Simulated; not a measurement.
Reactions of `O[SiH2]B([SiH3])[SiH3]`.

Isolated molecules relaxed with PBE0-D4/def2-TZVP; ΔE leaves out vibrations. CCSD(T)/CBS adds triple-zeta CCSD(T) − MP2 to the extrapolated MP2 energy (def2 sets, frozen cores). This one scheme is used for every species. One conformer a species, not always the lowest. Close contacts that the SMILES don't draw, and that count in the energies: S···B 2.16 Å in `[SiH3]B([SiH3])C=S`.

(1) Order these by ΔE at CCSD(T)/CBS, lowest first. (Best estimate.)
A. `O[SiH2]B([SiH3])[SiH3]` + `N[SiH](O)O` → `O[SiH2]N[SiH](O)O` + `[SiH3]B[SiH3]`
B. `O[SiH2]B([SiH3])[SiH3]` + `C=S` → `[SiH3]B([SiH3])C=S` + silanol
C. `O[SiH2]B([SiH3])[SiH3]` + `CSS` → `CSS[SiH2]O` + `[SiH3]B[SiH3]`
D. `O[SiH2]B([SiH3])[SiH3]` → `B[SiH]([SiH3])O[SiH3]`
E. `O[SiH2]B([SiH3])[SiH3]` → `[SiH3]B[SiH3]` + `O[SiH]`
F. `O[SiH2]B([SiH3])[SiH3]` + SiH₄ → `[SiH3]B([SiH3])[SiH3]` + silanol

Largest T1 diagnostic: 0.021, for `[SiH3]B([SiH3])C=S`.

Answers

(1) D (-1.17 eV), A (-0.86 eV), C (-0.78 eV), B (-0.63 eV), F (+0.01 eV), E (+1.90 eV).

Wall-clock times of runs on species here: PBE0-D4/def2-TZVP vibrational analysis (11 runs), 6 s to 4.7 min each. They ran on 2 to 4 threads of various AMD EPYC, Arm Neoverse and Intel Xeon processors (where recorded), plus one NVIDIA H100 GPU for one of the runs. Some shared hosts and GPUs; development build.
